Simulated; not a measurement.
Reactions of BrF2HSi, SMILES `F[SiH](F)Br`.

Program: an electronic-structure code. Geometries: PBE0-D4/def2-TZVP. ΔE: electronic, gas phase. CCSD(T)/CBS is the MP2 limit (def2-TZVPP, def2-QZVPP) plus CCSD(T) − MP2 in def2-TZVPP, frozen cores. This one scheme is used for every species, atoms too. Functionals use def2-TZVPP. Open shells (•) are unrestricted, without spin–orbit coupling. Spin–orbit coupling would lower the free atoms: a little for F. For Br outer-core shells are correlated without core-valence functions, so the limit isn't a true one: a few kJ/mol of doubt a bond, and 10 to 20 or more in all where bonds break to atoms. Scalar relativity is left out up to krypton. Each species was taken in one conformer, which may not be the lowest.

```tsv
reaction	CCSD(T)/CBS(def2) (kcal/mol)
`F[SiH](F)Br` + NH₃ → `N[SiH](F)Br` + H–F	?
`F[SiH](F)Br` + `BOC(C)[SiH3]` → `BO[Si](F)(F)Br` + `CC[SiH3]`	-45.3
`F[SiH](F)Br` + `O=COCO` → `O=CO[SiH](F)Br` + `OCF`	15.7
`F[SiH](F)Br` + `C=CCS` → `F[SiH](F)S` + `C=CCBr`	7.9
`F[SiH](F)Br` → F• + `F[SiH]Br`•	?
`F[SiH](F)Br` + `C[SiH](N)[SiH2]O` → `N[SiH](F)Br` + `C[SiH](F)[SiH2]O`	-2.1
`F[SiH](F)Br` + `OC(O)N[SiH3]` → `F[SiH](Br)N[SiH3]` + `OC(O)F`	14.5
`F[SiH](F)Br` + `N[SiH3]` → `F[SiH](Br)N[SiH3]` + H–F	14.8
`F[SiH](F)Br` + `CC[SiH](O)[SiH3]` → `CC[SiH](F)Br` + `O[SiH](F)[SiH3]`	-2.6
`F[SiH](F)Br` + CH₄ → `C[SiH](F)Br` + H–F	?
```

(1) Fill in the missing values. (Best estimate.)

Largest T1 diagnostic: 0.015, for `O=COCO`.

Results:

(1) The program gave: `F[SiH](F)Br` + NH₃ → `N[SiH](F)Br` + H–F: +18.0 kcal/mol; `F[SiH](F)Br` → F• + `F[SiH]Br`•: +162.4 kcal/mol; `F[SiH](F)Br` + CH₄ → `C[SiH](F)Br` + H–F: +33.3 kcal/mol.

Wall-clock times of runs on species here (2 to 15 atoms): PBE0-D4/def2-TZVPP single point (25 runs), 0.15 to 9.1 s each on 2 to 4 threads, plus one NVIDIA H100 GPU for one of the runs; PBE0-D4/def2-TZVP vibrational analysis (19 runs), 1.2 s to 11 min each on 2 to 4 threads. They ran on various AMD EPYC, Arm Neoverse and Intel Xeon processors (where recorded). Some hosts and some GPUs were shared, so the times are rough. The program was a development build.
